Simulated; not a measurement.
Total energies of Cu(NH3)(SMe) (CH₆CuNS) from the program at PBE0-D4/def2-TZVPD, gas phase (1 Eh = 27.2114 eV = 2625.5 kJ/mol). The reference geometry is relaxed at PBE0-D4/def2-SVP.

| state | geometry | energy (Eh) |
| --- | --- | --- |
| charge 0 singlet | reference | -2134.80655 |
| charge -1 doublet | reference | -2134.80418 |
| free Cu atom (doublet) | – | -1640.24421 |
| free N atom (quartet) | – | -54.54388 |
| free H atom (doublet) | – | -0.50104 |
| free S atom (triplet) | – | -397.97420 |
| free C atom (triplet) | – | -37.80543 |

(1) Work out the vertical electron affinity, to the doublet.

(2) What is the binding energy per atom against free atoms?

(1) E(charge 0 singlet) − E(charge -1 doublet) = -2134.80655 − (-2134.80418) = -0.00237 Eh = -0.06 eV; so near zero that its sign isn't settled.

(2) Atoms: 1 × (-1640.24421) + 1 × (-54.54388) + 6 × (-0.50104) + 1 × (-397.97420) + 1 × (-37.80543) = -2133.57396 Eh. Binding: -2133.57396 − (-2134.80655) = 1.23259 Eh = 33.54 eV, or 3.35 eV for each of 10 atoms (no zero-point energy, no counterpoise term).

At PBE0-D4/def2-TZVPD the highest occupied level of the charge -1 doublet lies above zero (up to 1.29 eV). Energy differences put its binding near zero (-0.06 eV; vertical, to the charge 0 singlet, at PBE0-D4/def2-TZVPD), which leaves it undecided.

Run times: of two timed runs behind this (PBE0-D4/def2-TZVPD single point; inputs of 10 atoms), the shorter took 3 s of wall time and the longer 8.5 s, on 4 threads of Intel Xeon Platinum 8259CL. Launch command: `dft run in.yaml --threads 4 --pin off --events-out ev --progress --plain --max-ram 3916MiB`. The hosts were shared, so the times are rough. The program was a development build.
